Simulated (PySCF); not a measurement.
A structure optimised at PBE-D3(BJ)/def2-SVP, used in a PySCF frequency run:

```xyz
13

C      2.3687    -0.9576    -1.6163
C      1.6326    -1.0224    -0.6426
C      0.7158    -1.0877     0.5012
C     -0.3319    -0.0226     0.4793
C     -0.7810     0.9808     1.2736
O     -1.7715     1.4882     0.4449
C     -1.3701     0.4440    -0.5177
H      3.0284    -0.9008    -2.4704
H      1.2933    -1.0061     1.4478
H      0.2490    -2.1012     0.5222
H     -0.5860     1.4274     2.2608
H     -2.2224    -0.2354    -0.7292
H     -0.9947     0.9040    -1.4549
```
Charge 0, spin multiplicity 1.

Write its SMILES and formula.

C#CCC1=COC1, C6H6O

What are its rotational constants (standard atomic weights)?

7.3484, 1.5154, 1.3747 GHz
